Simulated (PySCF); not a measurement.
HBe, charge +1, singlet, geometry from GFN2-xTB (such geometries of metal compounds can be far from the true shape) (a state made from the parent by changing its charge); PBE/cc-pVTZ (PySCF).

Input for PySCF:
```python
from pyscf import gto, scf, dft

mol = gto.M(
    atom='''
Be   -0.00000000   -0.00000000   -0.27954677
H     0.00000000    0.00000000    1.11818707
''',
    basis='cc-pvtz',
    charge=1,
    verbose=4,
)

mf = dft.RKS(mol)
mf.xc = 'pbe'
mf.kernel()
mf.analyze()
```

The log (banner, timings and long lists left out):

```
PySCF version 2.14.0

[INPUT] verbose = 4
[INPUT] num. atoms = 2
[INPUT] num. electrons = 4
[INPUT] charge = 1
[INPUT] spin (= nelec alpha-beta = 2S) = 0
[INPUT] symmetry False subgroup None
[INPUT] Mole.unit = angstrom
[INPUT] Symbol           X                Y                Z      unit          X                Y                Z       unit  Magmom
[INPUT]  1 Be     0.000000000000   0.000000000000  -0.279546770000 AA    0.000000000000   0.000000000000  -0.528266834307 Bohr   0.0
[INPUT]  2 H      0.000000000000   0.000000000000   1.118187070000 AA    0.000000000000   0.000000000000   2.113067318330 Bohr   0.0

nuclear repulsion = 1.51438620365663
number of shells = 15
number of NR pGTOs = 59
number of NR cGTOs = 44
basis = cc-pvtz
ecp = {}

******** <class 'pyscf.dft.rks.RKS'> ********
method = RKS
initial guess = minao
damping factor = 0
level_shift factor = 0
DIIS = <class 'pyscf.scf.diis.CDIIS'>
diis_start_cycle = 1
diis_space = 8
diis_damp = 0
SCF conv_tol = 1e-09
SCF conv_tol_grad = None
SCF max_cycles = 50
direct_scf = True
direct_scf_tol = 1e-13
XC library pyscf.dft.libxc version 7.1.2
    S. Lehtola, C. Steigemann, M. J. T. Oliveira, and M. A. L. Marques,  SoftwareX 7, 1–5 (2018)
XC functionals = pbe
    J. P. Perdew, K. Burke, and M. Ernzerhof,  Phys. Rev. Lett. 77, 3865 (1996)
    J. P. Perdew, K. Burke, and M. Ernzerhof,  Phys. Rev. Lett. 78, 1396 (1997)
    J. P. Perdew, K. Burke, and M. Ernzerhof,  Phys. Rev. Lett. 77, 3865 (1996)
    J. P. Perdew, K. Burke, and M. Ernzerhof,  Phys. Rev. Lett. 78, 1396 (1997)
radial grids:
    Treutler-Ahlrichs [JCP 102, 346 (1995); DOI:10.1063/1.469408] (M4) radial grids

becke partition: Becke, JCP 88, 2547 (1988); DOI:10.1063/1.454033
pruning grids: <function nwchem_prune>
grids dens level: 3
symmetrized grids: False
atomic radii adjust function: <function treutler_atomic_radii_adjust>
small_rho_cutoff = 0
Set gradient conv threshold to 3.16228e-05
Initial guess from minao.
tot grids = 23536
init E= -15.1498235691067
  HOMO = -0.345267405141198  LUMO = -0.147728742608027  gap/eV = 5.37530
cycle= 1 E= -14.8879579422659  delta_E= 0.262  |g|= 0.173  |ddm|= 0.968
  HOMO = -0.555489368084098  LUMO = -0.433674284293572  gap/eV = 3.31476
cycle= 2 E= -14.8872280136763  delta_E= 0.00073  |g|= 0.161  |ddm|= 0.473
  HOMO = -0.587706419123364  LUMO = -0.42870053160344  gap/eV = 4.32677
cycle= 3 E= -14.9051093195454  delta_E= -0.0179  |g|= 0.0288  |ddm|= 0.253
  HOMO = -0.574157974340329  LUMO = -0.424035106473671  gap/eV = 4.08505
cycle= 4 E= -14.9056528270721  delta_E= -0.000544  |g|= 0.00217  |ddm|= 0.032
  HOMO = -0.574642408022597  LUMO = -0.425300815676663  gap/eV = 4.06379
cycle= 5 E= -14.9056566532961  delta_E= -3.83e-06  |g|= 0.000278  |ddm|= 0.00374
  HOMO = -0.574717983111328  LUMO = -0.425342598469787  gap/eV = 4.06471
cycle= 6 E= -14.9056566897108  delta_E= -3.64e-08  |g|= 3.22e-05  |ddm|= 0.000372
  HOMO = -0.574723373433562  LUMO = -0.425338136983366  gap/eV = 4.06498
cycle= 7 E= -14.9056566904524  delta_E= -7.42e-10  |g|= 7.34e-07  |ddm|= 4.53e-05
  HOMO = -0.57472338875638  LUMO = -0.425337881743483  gap/eV = 4.06499
Extra cycle  E= -14.9056566904526  delta_E= -1.67e-13  |g|= 1.64e-07  |ddm|= 8.56e-07
converged SCF energy = -14.9056566904526
**** SCF Summaries ****
Total Energy =                         -14.905656690452577
Nuclear Repulsion Energy =               1.514386203656627
One-electron Energy =                  -21.041429364155292
Two-electron Energy =                    4.621386470046088
Two-electron Coulomb Energy =            7.500613874672908
DFT Exchange-Correlation Energy =       -2.879227404626820
HOMO-LUMO gap [eV] =                     4.064986697121360
**** MO energy ****
MO #1   energy= -4.28634195342612  occ= 2
MO #2   energy= -0.57472338875638  occ= 2
MO #3   energy= -0.425337881743483 occ= 0
MO #4   energy= -0.338801012861224 occ= 0
MO #5   energy= -0.338801012861211 occ= 0
MO #6   energy= -0.120916778220344 occ= 0
MO #7   energy= -0.111258001137222 occ= 0
MO #8   energy= -0.0866263943675456 occ= 0
MO #9   energy= -0.0699548923448816 occ= 0
MO #10  energy= -0.0699548923448805 occ= 0
 ** Mulliken pop on meta-lowdin orthogonal AOs  **
 ** Mulliken pop  **
 ** Mulliken atomic charges  **
charge of    0Be =      1.20099
charge of    1H =     -0.20099

WARN: System has nonzero charge 1; the dipole moment is origin-dependent.
Location of origin: [0. 0. 0.]

Dipole moment(X, Y, Z, Debye): -0.00000, -0.00000, -3.35772
```
